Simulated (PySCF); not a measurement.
Isomers of C6H12N2Si, mass 140.077 u with the commonest isotopes. Level of theory: PBE0/pcSseg-1 in PySCF (dipole) on a GFN2-xTB geometry, gas phase. One conformer each, none proved a minimum here; rigid rotors.

Question: Order these by rotational constant B, largest first.
A. `[CH:1]1=[N:2][Si@H:3]([NH:4][CH:5]2[CH2:6][CH2:7][CH2:8]2)[CH2:9]1` with N2–Si3–N4–C5 174°, Si3–N4–C5–C6 105°, C1–N2–Si3–N4 123°, N4–C5–C6–C7 131°, C5–C6–C7–C8 -12°, C6–C7–C8–C5 12°
B. `[CH2:1]=[N:2][SiH2:3][C@H:4]([CH3:5])[CH2:6][CH2:7][C:8]#[N:9]` with C1–N2–Si3–C4 122°, N2–Si3–C4–C5 -173°, Si3–C4–C6–C7 -69°, C4–C6–C7–C8 179°
C. `[CH:1]#[C:2][CH2:3][C@@H:4]([CH2:5][N:6]=[CH2:7])[NH:8][SiH3:9]` with C2–C3–C4–C5 66°, C3–C4–C5–N6 -178°, C4–C5–N6–C7 119°, C3–C4–N8–Si9 -41°
D. `[CH2:1]=[CH:2][N:3]([CH3:4])[C@H:5]1[CH:6]=[N:7][SiH2:8][CH2:9]1` with C1–C2–N3–C4 7°, C2–N3–C5–C6 149°, N3–C5–C6–N7 140°, C6–N7–Si8–C9 -7°, N7–Si8–C9–C5 13°, N3–C5–C9–Si8 -139°

Answer: C (1068 MHz), B (856.0 MHz), D (773.6 MHz), A (640.5 MHz).

Question: Order these by rotational constant C, largest first.
A. `[CH:1]1=[N:2][Si@H:3]([NH:4][CH:5]2[CH2:6][CH2:7][CH2:8]2)[CH2:9]1` with N2–Si3–N4–C5 174°, Si3–N4–C5–C6 105°, C1–N2–Si3–N4 123°, N4–C5–C6–C7 131°, C5–C6–C7–C8 -12°, C6–C7–C8–C5 12°
B. `[CH2:1]=[CH:2][N:3]([CH3:4])[C@H:5]1[CH:6]=[N:7][SiH2:8][CH2:9]1` with C1–C2–N3–C4 7°, C2–N3–C5–C6 149°, N3–C5–C6–N7 140°, C6–N7–Si8–C9 -7°, N7–Si8–C9–C5 13°, N3–C5–C9–Si8 -139°
C. `[H]/[N:7]=[CH:6]/[CH2:5][C@@H:4]([CH2:3][C:2]#[CH:1])[NH:8][SiH3:9]` with C2–C3–C4–C5 68°, C3–C4–C5–C6 72°, C4–C5–C6–N7 -123°, C3–C4–N8–Si9 -83°

Answer: B (731.0 MHz), C (639.0 MHz), A (601.4 MHz).

Question: Order these by dipole moment, largest first.
A. `[H]/[N:7]=[CH:6]/[CH2:5][C@@H:4]([CH2:3][C:2]#[CH:1])[NH:8][SiH3:9]` with C2–C3–C4–C5 68°, C3–C4–C5–C6 72°, C4–C5–C6–N7 -123°, C3–C4–N8–Si9 -83°
B. `[CH:1]1=[N:2][Si@H:3]([NH:4][CH:5]2[CH2:6][CH2:7][CH2:8]2)[CH2:9]1` with N2–Si3–N4–C5 174°, Si3–N4–C5–C6 105°, C1–N2–Si3–N4 123°, N4–C5–C6–C7 131°, C5–C6–C7–C8 -12°, C6–C7–C8–C5 12°
C. `[CH2:1]=[CH:2][N:3]([CH3:4])[C@H:5]1[CH:6]=[N:7][SiH2:8][CH2:9]1` with C1–C2–N3–C4 7°, C2–N3–C5–C6 149°, N3–C5–C6–N7 140°, C6–N7–Si8–C9 -7°, N7–Si8–C9–C5 13°, N3–C5–C9–Si8 -139°
D. `[CH:1]#[C:2][CH2:3][C@@H:4]([CH2:5][N:6]=[CH2:7])[NH:8][SiH3:9]` with C2–C3–C4–C5 66°, C3–C4–C5–N6 -178°, C4–C5–N6–C7 119°, C3–C4–N8–Si9 -41°
E. `[CH2:1]=[N:2][SiH2:3][C@H:4]([CH3:5])[CH2:6][CH2:7][C:8]#[N:9]` with C1–N2–Si3–C4 122°, N2–Si3–C4–C5 -173°, Si3–C4–C6–C7 -69°, C4–C6–C7–C8 179°

Answer: E (5.79 D), B (2.77 D), D (1.82 D), A (1.48 D), C (1.30 D).

| SMILES | point group | Ia (u·Å²) | Ib (u·Å²) | Ic (u·Å²) | κ | μa (D) | μb (D) | μc (D) |
| --- | --- | --- | --- | --- | --- | --- | --- | --- |
| C1=N[Si@H](NC2CCC2)C1 | C1 | 116.41 | 789.09 | 840.31 | -0.98 | 1.71 | 2.17 | 0.18 |
| C=N[SiH2][C@H](C)CCC#N | C1 | 314.17 | 590.38 | 845.98 | -0.49 | 5.44 | 0.42 | 1.94 |
| C=CN(C)[C@H]1C=N[SiH2]C1 | C1 | 143.49 | 653.26 | 691.31 | -0.97 | 0.25 | 1.26 | 0.22 |
| [H]/N=C/C[C@@H](CC#C)N[SiH3] | C1 | 282.02 | 598.33 | 790.89 | -0.64 | 0.21 | 1.15 | 0.90 |
| C#CC[C@@H](CN=C)N[SiH3] | C1 | 383.45 | 473.18 | 803.70 | 0.27 | 1.54 | 0.96 | 0.14 |

Run times: 5 timed runs behind this (PBE0/pcSseg-1 NMR shielding; inputs of 21 atoms) needed 48 to 85 s of wall time each (median 61 s), on one thread of various Arm Neoverse processors. The hosts were shared with other jobs, which can slow a run.
